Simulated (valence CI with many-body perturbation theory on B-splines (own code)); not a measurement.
## Fl⁸²⁺: one-electron terms

Calculated by valence CI with perturbative core correlation (CI+MBPT): four valence electrons over a frozen Dirac-Fock core [Ar] 3d10, radial functions for each j: 11 s, 11 p, 9 d, 7 f, 5 g, 2 h, 1 i, with the one-electron correlation potential Σ1, the two-electron term Σ2, the three-electron term Σ3, Breit, model QED; selected CI, second order for the rest (own B-spline code, finite nucleus).

The last digits are not significant, and no measured levels were compared; by estimate large intervals hold to a few tenths of a per cent, small ones and those within an open d or f shell to about a per cent. The start configuration was taken from a lighter ion of the sequence.

These are the spectroscopic orbitals of the CI (the correlating ones are not listed), shaped by the core and the other valence electrons. h is the expectation value of the core's Dirac-Fock operator, without the valence repulsion; Σ1 is computed up to l = 3 at one energy for each symmetry, that of its lowest orbital but kept below the first core excitation, so for empty shells it is not the orbital's own correlation shift; Breit and QED include the response of the core.

```csv
Orbital,h (hartree),Σ1 (cm⁻¹),Breit (cm⁻¹),QED (cm⁻¹),⟨r⟩ (bohr)
4s1/2,-317.88,-20414,101645,70030,0.2042
5s1/2,-190.35,-7332,44878,32368,0.3427
6s1/2,-126.6,-3563,23288,17375,0.5180
7s1/2,-90.222,-2031,13819,10411,0.7290
4p1/2,-310.1,-23260,158450,18219,0.1983
5p1/2,-186.54,-8411,70974,8412,0.3391
6p1/2,-124.49,-4134,36538,4556,0.5160
7p1/2,-88.931,-2371,21825,2742,0.7289
4p3/2,-269.62,-15224,63027,17613,0.2305
5p3/2,-167.24,-6310,29783,8530,0.3802
6p3/2,-113.81,-3291,19666,4766,0.5661
7p3/2,-82.412,-1952,12027,2930,0.7879
4d3/2,-258.68,-19350,60628,-880,0.2170
5d3/2,-161.91,-7725,29080,-249,0.3700
6d3/2,-110.82,-3984,16213,-90.7,0.5588
4d5/2,-251.53,-16724,39635,1915,0.2247
5d5/2,-158.36,-6626,18208,1088,0.3794
6d5/2,-108.81,-3415,10278,657,0.5701
4f5/2,-240.62,-17824,30169,-2128,0.1980
5f5/2,-153.42,-5912,12790,-1012,0.3565
4f7/2,-238.27,-15788,15307,-529,0.2015
5f7/2,-152.14,-5294,6578,-203,0.3606
5g7/2,-149.39,,1932,-322,0.3221
5g9/2,-148.79,,501,64.8,0.3243
```

Among the shells of the start configuration 4s2 4p2, Σ1 is largest in size for 4p1/2, where it is 0.034 % of h.

Lowest root of each symmetry, sizes in configuration state functions:

```tsv
J	Parity	Roots	Reference	Variational	Second order	Change by selected CI (cm⁻¹)	Change by second order (cm⁻¹)
0	even	8	39	16277	47784	-15483	0
1	even	12	80	39999	181374	-12646	-6
2	even	18	114	39999	254620	-13224	-38
3	even	13	99	39994	261885	-18388	-66
4	even	8	82	40000	284360	-20236	-40
5	even	2	47	25406	179649	-13032	-22
0	odd	5	17	12501	57219	-14566	-3
1	odd	10	46	36224	135057	-17703	-2
2	odd	12	58	39996	210410	-15576	-14
3	odd	9	53	39998	248095	-17020	-38
4	odd	3	37	31297	215148	-25251	-12
```

Time and hardware: the run behind this took 3.8 min (wall time) on one thread of Arm Neoverse V1. The host was shared with other jobs.
